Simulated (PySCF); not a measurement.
**Two-component Hartree-Fock for Fr⁶⁸⁺ (francium, charge +68)**

Start: [Ar] 3d1; 3d3/2 filled at m_j = +3/2. Calculated with PySCF 2.14 in an even-tempered Gaussian basis (15 s from 24 bohr⁻², ratio 2.8; 13 p from 31 bohr⁻², ratio 2.8; 8 d from 31 bohr⁻², ratio 2.8; 3 f from 95 bohr⁻², ratio 3): generalised Hartree-Fock with the X2C-1e Hamiltonian and a Gaussian nucleus; one run each with spin-orbit coupling (SO) switched off, then screened by Boettger's factors.

| spinor shell | electrons | ε, spin-free (eV) | ε, screened SO (eV) | weight of nominal j (screened SO) | rms radius, screened SO (bohr) |
| --- | --- | --- | --- | --- | --- |
| 1s1/2 | 2 | -107264.0 | -107208.5 | 1.000 | 0.0166 |
| 2s1/2 | 2 | -24139.5 | -24121.3 | 1.000 | 0.0666 |
| 2p1/2 | 2 | -21281.9 | -23441.2 | 1.000 | 0.0560 |
| 2p3/2 | 4 | -21281.9 | -20477.6 | 1.000 | 0.0646 |
| 3s1/2 | 2 | -9390.9 | -9385.2 | 1.000 | 0.164 |
| 3p1/2 | 2 | -8549.9 | -9116.5 | 1.000 | 0.155 |
| 3p3/2 | 4 | -8549.9 | -8333.2 | 1.000 | 0.170 |
| 3d3/2 | 1 | -7930.4 | -8029.0 | 1.000 | 0.144 |

```json
{"quantity": "E (hartree)", "spin-free": "-18969.20337", "screened SO": "-19027.67370"}
{"quantity": "M_J", "spin-free": "3/2", "screened SO": "3/2"}
{"quantity": "⟨J²⟩", "spin-free": "3.973", "screened SO": "3.750"}
{"quantity": "⟨L²⟩", "spin-free": "6.000", "screened SO": "6.120"}
{"quantity": "⟨S²⟩", "spin-free": "0.750", "screened SO": "0.870"}
```

Each row is a mean over spinors that exchange with the open shell spreads, by up to 32.072 eV (3p1/2).

Breit and QED terms are absent; they matter most for the inner s and p1/2 levels.

Densities and radii are taken from the X2C orbitals without a picture-change correction, which distorts them close to the nucleus.

Without spin-orbit coupling the j labels of p, d and f shells carry no meaning; the spin-free column gives the mean over the occupied spinors of each nl shell, and its ⟨J²⟩ belongs to a mixture of degenerate components.
